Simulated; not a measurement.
Results of a calculation; reference values are marked as such.
All-electron atom: Bk XCIV in [He] 2s2. Level of theory: Dirac Kohn-Sham, PBE, spin-unpolarised, spherical densities, point nucleus (a radial shooting solver on a logarithmic mesh with Libxc functionals).

Normalised radial functions P(r) = r R(r) (large component), r in bohr:

```
   r/bohr * 1s1/2, o 2s1/2 (the largest magnitude, 7.22, reaches the edge; | marks zero, & curves that meet)
0.0006217                             |   o    *
0.0006843                             |   o     *
0.0007472                             |   o     *
0.0008225                             |    o     *
0.0008982                             |    o     *
0.0009887                             |    o      *
  0.00108                             |    o       *
 0.001188                             |     o       *
 0.001308                             |     o       *
 0.001429                             |     o        *
 0.001572                             |      o        *
 0.001717                             |      o         *
  0.00189                             |      o          *
 0.002064                             |       o         *
 0.002272                             |       o          *
 0.002481                             |       o           *
 0.002731                             |        o           *
 0.003006                             |        o            *
 0.003283                             |        o             *
 0.003613                             |        o             *
 0.003946                             |        o              *
 0.004343                             |        o               *
 0.004743                             |        o               *
 0.005221                             |        o                *
 0.005701                             |        o                *
 0.006275                             |        o                 *
 0.006908                             |        o                 *
 0.007543                             |       o                  *
 0.008303                             |       o                  *
 0.009067                             |      o                   *
 0.009981                             |     o                   *
   0.0109                             |    o                   *
    0.012                             |   o                   *
   0.0131                             | o                    *
  0.01442                             |o                    *
  0.01587                            o|                   *
  0.01733                          o  |                  *
  0.01908                        o    |                *
  0.02083                      o      |              *
  0.02293                    o        |            *
  0.02504                   o         |           *
  0.02757                 o           |         *
   0.0301               o             |       *
  0.03314              o              |      *
  0.03648             o               |    *
  0.03983            o                |   *
  0.04384            o                |  *
  0.04788            o                | *
   0.0527             o               |*
  0.05755              o              |*
  0.06335                o            |*
  0.06917                 o           *
  0.07614                   o         *
  0.08382                     o       *
  0.09153                       o     *
   0.1007                        o    *
     0.11                         o   *
   0.1211                           o *
   0.1322                           o *
   0.1456                            o*
    0.159                            o*
    0.175                             &
```

1s1/2: eigenvalue -145773 eV, 0 radial nodes, <r> = 0.0125 bohr, 90 % of the charge inside 0.0233 bohr. 2s1/2: eigenvalue -36948 eV, 1 radial node at r = 0.0151 bohr, <r> = 0.0501 bohr, 90 % of the charge inside 0.0795 bohr.

Run time: the run behind this needed 0.02 s (wall time) on one thread (processor not recorded).
